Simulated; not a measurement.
Geometry (Å), basis def2-TZVPD:
```xyz
6

Si    -1.43532     0.18289     0.37824
As     0.76135    -0.12528    -0.23192
H     -2.31530    -0.68746    -0.47729
H     -2.07483     1.54569     0.22890
H     -1.88496    -0.16990     1.77891
H      1.24486     0.88549     0.82760
```

Output of a run of the program:

```
Functional definition: PBE
integrals: 0.05 GiB planned
886 factors; their error is unknown
mean field: 0.39 GiB planned
mean field evaluation 1: about -68771.0238 eV, gradient 2.4e1 eV
mean field evaluation 2: about -68771.2329 eV, gradient 2.3e1 eV
mean field evaluation 4: about -68771.8718 eV, gradient 8.7e-1 eV
mean field evaluation 8: about -68771.8614 eV, gradient 1.1e-1 eV
mean field evaluation 16: about -68771.8614 eV, gradient 4.5e-5 eV
mean field -68771.86141735 eV, -2527.3192918457 hartree, gradient 4.5e-5 eV, S^2 0.000000; 0 other end points of the search recorded, 0 dependent functions left out
the calculation of the forces begins
reference -68771.86146196 eV, -2527.3192934850 hartree; 26, 26 occupied and 107, 107 virtual orbitals, 886 factors
Total energy: -68771.86146196 eV, -2527.3192934850 hartree
Atom 0 at    -1.435321     0.182890     0.378244 Å, force     0.171799     0.007452    -0.012797 eV/Å
Atom 1 at     0.761355    -0.125281    -0.231925 Å, force     0.051816    -0.111351    -0.129593 eV/Å
Atom 2 at    -2.315296    -0.687463    -0.477292 Å, force    -0.111766    -0.118380    -0.117336 eV/Å
Atom 3 at    -2.074827     1.545691     0.228896 Å, force    -0.084420     0.191743    -0.032211 eV/Å
Atom 4 at    -1.884961    -0.169898     1.778909 Å, force    -0.056556    -0.060030     0.195263 eV/Å
Atom 5 at     1.244864     0.885494     0.827597 Å, force     0.029126     0.090566     0.096673 eV/Å
Dipole moment:     0.085201    -0.012120    -0.023852 e Å
```

Task: Write an input that produces this run.

Result: This is not unique; one that fits is 
Input:
```yaml
crystal:
  periodic: [false, false, false]
  atoms:
    - {symbol: Si, position_ang: [-1.43532087, 0.18288973, 0.37824352]}
    - {symbol: As, position_ang: [0.76135491, -0.12528119, -0.23192483]}
    - {symbol: H, position_ang: [-2.31529634, -0.68746336, -0.47729167]}
    - {symbol: H, position_ang: [-2.07482691, 1.54569124, 0.22889579]}
    - {symbol: H, position_ang: [-1.88496074, -0.16989847, 1.77890948]}
    - {symbol: H, position_ang: [1.24486416, 0.88549353, 0.82759657]}
basis:
  gaussian:
    orbitals: def2-TZVPD
hamiltonian:
  xc: {name: PBE}
total_charge: -1
output: {forces: true}
```
